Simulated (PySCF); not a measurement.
Members of one series of related molecules.

All values: wB97X-D/def2-SVPD (PySCF) at PBE0-D3(BJ)/def2-SVP geometries, gas phase, one conformer each. Core orbitals are frozen in the response; Δα² is half the sum of the squared differences of the principal polarisabilities.

(1) Rank by dipole moment, lowest first.
A. `[F:1][B:2]([F:3])[C@H:4]1[CH:5]=[N:6]1` with F1–B2–C4–C5 157°
B. `[SiH3:1][O:2][C@H:3]1[CH:4]=[N:5]1` with Si1–O2–C3–C4 -43°
C. `[SiH3:1][CH2:2][C@H:3]1[CH:4]=[N:5]1` with Si1–C2–C3–C4 -32°
D. `[O:1]=[CH:2][O:3][C@@H:4]1[CH:5]=[N:6]1` with O1–C2–O3–C4 -2°, C2–O3–C4–C5 -21°
E. `N#C[C@@H]1N=C1`
F. `[OH:1][B:2]([OH:3])[C@H:4]1[CH:5]=[N:6]1` with H–O1–B2–O3 0°, O1–B2–O3–H 3°, O1–B2–C4–C5 157°

(2) Rank by mean static polarisability, lowest first.
A. `N#CC[C@H]1C=N1`
B. `FB(F)[C@H]1C=N1`
C. `[SiH3]C[C@H]1C=N1`
D. `OB(O)[C@H]1C=N1`
E. `C1=N[C@H]1O[SiH3]`
F. `[C@@H]1(OC=O)C=N1`

(3) Rank by HOMO–LUMO gap, lowest first.
A. `O=CO[C@@H]1C=N1`
B. `[SiH3]O[C@H]1C=N1`
C. `N#CC[C@H]1C=N1`
D. `CC#C[C@@H]1C=N1`
E. `C(N)[C@@H]1N=C1`
F. `N1=C[C@@H]1C#N`

Results:

(1) D (1.69 D), B (1.89 D), C (2.31 D), A (2.76 D), F (3.33 D), E (4.40 D).

(2) B (5.98 Å³), F (6.66 Å³), D (7.25 Å³), A (7.94 Å³), E (8.40 Å³), C (9.83 Å³).

(3) D (9.89 eV), E (10.02 eV), B (10.17 eV), F (10.80 eV), C (11.05 eV), A (11.18 eV).

All values together:

```csv
SMILES,formula,μ (D),HOMO (eV),LUMO (eV),α (Å³),Δα (Å³),electrons,α per electron (Å³),ΔSCF removal energy (eV)
CC#C[C@@H]1C=N1,C5H5N,2.31,-8.77,1.13,9.59,6.61,42,0.228,9.08
NC[C@H]1C=N1,C3H6N2,2.35,-8.88,1.14,7.30,2.28,38,0.192,9.36
[SiH3]O[C@H]1C=N1,C2H5NOSi,1.89,-9.34,0.83,8.40,1.76,46,0.183,9.73
O=CO[C@@H]1C=N1,C3H3NO2,1.69,-10.17,1.01,6.66,1.99,44,0.151,10.64
C[C@@H]1C=N1,C3H5N,2.26,-9.56,1.33,6.03,1.77,30,0.201,10.07
N#CC[C@H]1C=N1,C4H4N2,2.37,-10.40,0.65,7.94,3.36,42,0.189,10.84
OB(O)[C@H]1C=N1,C2H4BNO2,3.33,-9.67,1.19,7.25,2.63,44,0.165,10.14
[SiH3]C[C@H]1C=N1,C3H7NSi,2.31,-9.69,1.11,9.83,1.55,46,0.214,10.06
N#C[C@H]1C=N1,C3H2N2,4.40,-10.54,0.25,6.31,3.31,34,0.185,11.05
FB(F)[C@H]1C=N1,C2H2BF2N,2.76,-10.49,0.70,5.98,2.16,44,0.136,11.03
```

Conformers: `[NH2:1][CH2:2][C@H:3]1[CH:4]=[N:5]1` with H–N1–C2–C3 55° and -61°, N1–C2–C3–C4 -135°; `[SiH3:1][O:2][C@H:3]1[CH:4]=[N:5]1` with Si1–O2–C3–C4 -43°; `[O:1]=[CH:2][O:3][C@@H:4]1[CH:5]=[N:6]1` with O1–C2–O3–C4 -2°, C2–O3–C4–C5 -21°; `[N:1]#[C:2][CH2:3][C@H:4]1[CH:5]=[N:6]1` with C2–C3–C4–C5 94°; `[OH:1][B:2]([OH:3])[C@H:4]1[CH:5]=[N:6]1` with H–O1–B2–O3 0°, O1–B2–O3–H 3°, O1–B2–C4–C5 157°; `[SiH3:1][CH2:2][C@H:3]1[CH:4]=[N:5]1` with Si1–C2–C3–C4 -32°; `[F:1][B:2]([F:3])[C@H:4]1[CH:5]=[N:6]1` with F1–B2–C4–C5 157°.

**Question.** By how much does the ΔSCF value exceed −ε(HOMO) over the species that have both?

**Answer.** By 0.31 to 0.55 eV, 0.45 eV on average, over 10 species.

Time and hardware: 10 timed runs behind this (TDDFT wB97X-D/def2-SVPD; inputs of 7 to 12 atoms) needed 12 to 70 s of wall time each (median 53 s), on one thread (processor not recorded).
